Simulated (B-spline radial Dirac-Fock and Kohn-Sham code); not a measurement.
# Electron momentum distribution of Rf⁹³⁺: Compton profiles

System: Rf⁹³⁺, configuration 1s2 2s2 2p6 3s1 (predicted ground configuration).

Input file task.json (cfg lists n, l and occupation; rrms is the nuclear radius in fm):

```json
{"items": [{
  "Z": 104,
  "q": 93,
  "cfg": [[1, 0, 2], [2, 0, 2], [2, 1, 6], [3, 0, 1]],
  "A": 267,
  "rrms": 5.9532,
  "do": ["scatter"],
  "s": [0.0, 0.06, 0.07, 0.09, 0.11, 0.14, 0.17, 0.22, 0.27, 0.33, 0.41, 0.51, 0.63, 0.79, 0.98, 1.21, 1.51, 1.87, 2.32, 2.88, 3.58, 4.44, 5.51],
  "pz": [0, 0.1, 0.14, 0.19, 0.27, 0.38, 0.52, 0.73, 1.0, 1.4, 2.0, 2.7, 3.8, 5.3, 7.4, 10.0, 14.0, 20.0, 28.0, 39.0, 54.0],
  "hv_scatter": [1000, 8047.8, 10000, 17479.3, 50000, 100000, 200000, 1000000]
}]}
```

Command: `python xray_run.py task.json out`

These are calculated numbers from a radial finite-basis atomic code; the model is the impulse approximation on configuration-average Dirac-Fock orbitals. pz is in atomic units of momentum; subshell profiles are per electron, for a selection of subshells; open shells are spread over both j values by their weights.

| pz | J total | J 1s1/2 | J 2p1/2 | J 3s1/2 |
| --- | --- | --- | --- | --- |
| 0 | 0.1706 | 0.00602 | 0.0102 | 0.0435 |
| 1 | 0.1701 | 0.00601 | 0.0102 | 0.0431 |
| 1.4 | 0.1697 | 0.00601 | 0.0102 | 0.0427 |
| 2 | 0.1687 | 0.00601 | 0.0102 | 0.0418 |
| 2.7 | 0.1671 | 0.00601 | 0.0102 | 0.0405 |
| 3.8 | 0.1638 | 0.00600 | 0.0102 | 0.0379 |
| 5.3 | 0.1580 | 0.00598 | 0.0102 | 0.0333 |
| 7.4 | 0.1483 | 0.00595 | 0.0102 | 0.0259 |
| 10 | 0.1357 | 0.00590 | 0.0101 | 0.0172 |
| 14 | 0.1185 | 0.00580 | 0.00995 | 0.00807 |
| 20 | 0.09906 | 0.00558 | 0.00942 | 0.00403 |
| 28 | 0.07595 | 0.00521 | 0.00815 | 0.00372 |
| 39 | 0.04746 | 0.00460 | 0.00591 | 0.00181 |
| 54 | 0.02447 | 0.00370 | 0.00330 | 0.000336 |

J(0) = 0.1706. The 2p3/2 subshell gives the largest part, 30 %.

Mean momentum ⟨p⟩ by subshell (a.u.): 1s1/2 145, 2s1/2 52.0, 2p1/2 66.3, 2p3/2 48.7, 3s1/2 27.4.
